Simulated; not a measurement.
Consider the formal exchange of groups at a Mo–N bond: `[NH2][Mo](=[O])([OH])=[S]` + CH₄ → `[CH3][Mo](=[O])([OH])=[S]` + NH₃.

Gas-phase electronic energies from the program, PBE0-D4/def2-TZVP geometries. CBS: MP2 limit from def2 TZ/QZ plus the TZ coupled-cluster correction, frozen cores. This one scheme is used for every species. Functionals use def2-TZVPP. Elements past krypton have def2 core potentials. For Mo outer-core shells are correlated without core-valence functions, which leaves a few kJ/mol of doubt a bond. One conformer a species, not always the lowest.

| level | ΔE (eV) |
| --- | --- |
| LDA (SPW92) | 0.89 |
| PBE-D4 | 0.86 |
| revPBE-D4 | 0.87 |
| LC-ωPBE | 0.83 |
| CCSD/def2-SVP | 0.86 |
| CCSD(T)/def2-SVP | 0.90 |
| SCS-MP2/def2-QZVPP | 0.81 |
| HF/CBS(def2) | 0.77 |

(1) What does CCSD(T)/CBS give? (Estimate.)

(2) What do rigid-rotor, harmonic-oscillator terms from PBE0-D4/def2-TZVP frequencies (298.15 K, 1 bar) make of the CCSD(T)/CBS value? (Best estimate.)

Largest T1 diagnostic among the species: 0.025, so the coupled-cluster value is less sure than usual.

Results:

(1) Computed: +0.75 eV. The listed levels differ from it by 0.14, 0.11, 0.12, 0.08, 0.11, 0.15, 0.06, 0.02 eV.

(2) Computed: ΔZPE = 0.00 eV, ΔH = +0.76 eV, ΔS = 12 J/(mol·K), ΔG = +0.72 eV.

From PBE to PBE0 (25 % exact exchange), in def2-TZVPP and without D4, ΔE moves by −0.04 eV. At CCSD(T), def2-SVP lies +0.15 eV from the extrapolated value and def2-TZVPP +0.01 eV.

CCSD(T)/CBS has its own doubt, a few kJ/mol and more with outer-core shells, so smaller differences from it don't rank the levels.

Wall times of runs on species here (4 to 9 atoms): LC-wPBE/def2-TZVPP single point, 0.75 s on 2 threads; PBE-D4/def2-TZVPP single point (4 runs), 0.3 to 5.5 s each on 2 to 4 threads; PBE0-D4/def2-TZVP relaxation (4 runs), 0.85 to 51 s each on 2 to 4 threads; CCSD(T)/def2-TZVPP single point (4 runs), 0.55 s to 5 min each on 2 to 4 threads. They ran on AMD EPYC 7R13 or Intel Xeon Platinum 8581C (where recorded). Some hosts were shared, and the program was a development build.
